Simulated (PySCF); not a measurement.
Isomers of C8H16. Level of theory: PySCF, PBE0-D3(BJ)/def2-SVP geometry optimisation, gas phase. One conformer each; no zero-point energy, no entropy. No frequencies were run at this level. Point groups hold within 0.08 Å.

Question: Rank from lowest to highest electronic energy at this level (kcal/mol).
A. `[CH3:1][C@H:2]1[CH2:3][CH2:4][C@H:5]([CH3:6])[CH2:7][CH2:8]1` with C1–C2–C3–C4 179°, C2–C3–C4–C5 -55°, C3–C4–C5–C6 179°, C4–C5–C7–C8 -54°
B. `[CH2:1]1[CH2:2][CH2:3][CH2:4][CH2:5][CH2:6][CH2:7][CH2:8]1` with C8–C1–C2–C3 -64°, C1–C2–C3–C4 -44°, C2–C3–C4–C5 100°, C3–C4–C5–C6 -65°
C. `[CH3:1][C@@H:2]1[CH2:3][CH2:4][CH2:5][C@@H:6]([CH3:7])[CH2:8]1` with C1–C2–C3–C4 -179°, C2–C3–C4–C5 55°, C3–C4–C5–C6 -55°, C4–C5–C6–C7 -73°
D. `[CH3:1][C@@H:2]1[CH2:3][CH2:4][CH2:5][C@H:6]([CH3:7])[CH2:8]1` with C1–C2–C3–C4 -179°, C2–C3–C4–C5 55°, C3–C4–C5–C6 -55°, C4–C5–C6–C7 179°
E. `[CH3:1][CH:2]([CH3:3])[CH:4]1[CH2:5][CH2:6][CH2:7][CH2:8]1` with C1–C2–C4–C5 -178°, C2–C4–C5–C6 -160°, C4–C5–C6–C7 42°, C5–C6–C7–C8 -34°, C6–C7–C8–C4 13°

Answer: A (0.0), D (0.1), C (1.8), E (8.7), B (12.1).

Neighbours under 2.5 kcal/mol apart (C[C@H]1CC[C@H](C)CC1 and C[C@@H]1CCC[C@H](C)C1; C[C@@H]1CCC[C@H](C)C1 and C[C@@H]1CCC[C@@H](C)C1) can change places with a better method, another conformer or zero-point energy. C[C@@H]1CCC[C@H](C)C1 and C[C@@H]1CCC[C@@H](C)C1 are stereoisomers, 1.7 kcal/mol apart in the conformers taken.

```
                SMILES      E (Eh)  E rel (kcal/mol)  dipole (D)  point group     A, B, C (MHz)
  C[C@H]1CC[C@H](C)CC1  -313.92181               0.0        0.00          C2h  4138, 1325, 1082
 C[C@@H]1CCC[C@H](C)C1  -313.92170               0.1        0.12           Cs  2946, 1604, 1125
C[C@@H]1CCC[C@@H](C)C1  -313.91893               1.8        0.08           C1  2850, 1700, 1293
          CC(C)C1CCCC1  -313.90800               8.7        0.05           C1  3660, 1357, 1067
            C1CCCCCCC1  -313.90255              12.1        0.04           Cs  2277, 2156, 1317
```

Question: How do the relative energies change in single points at PBE0/pcSseg-1 (no added dispersion term) on the same geometries?

Answer: 
```
                SMILES  PBE0-D3(BJ)/def2-SVP (kcal/mol)  PBE0/pcSseg-1 (kcal/mol)  shift
  C[C@H]1CC[C@H](C)CC1                              0.0                       0.0    0.0
 C[C@@H]1CCC[C@H](C)C1                              0.1                       0.0   -0.1
C[C@@H]1CCC[C@@H](C)C1                              1.8                       2.0   +0.2
          CC(C)C1CCCC1                              8.7                       8.0   -0.7
            C1CCCCCCC1                             12.1                      12.9   +0.8
```

Each column counts from its own lowest isomer. The order is unchanged; the largest shift is 0.8 kcal/mol.

Question: As an exercise, what shares would exp(−E/RT) give at 500 K from these electronic energies alone (no entropy, no degeneracies)?

Answer: RT = 0.994 kcal/mol: C[C@H]1CC[C@H](C)CC1 47.7 %, C[C@@H]1CCC[C@H](C)C1 44.6 %, C[C@@H]1CCC[C@@H](C)C1 7.7 %, CC(C)C1CCCC1 under 0.1 %, C1CCCCCCC1 under 0.1 %.

Wall times with 24 atoms in the input: PBE0/pcSseg-1 NMR shielding (5 runs), 33 to 60 s each; PBE0-D3(BJ)/def2-SVP geometry optimisation (5 runs), 59 to 85 s each. They ran on one thread (processor not recorded). The times give a sense of scale, and aren't a controlled comparison.
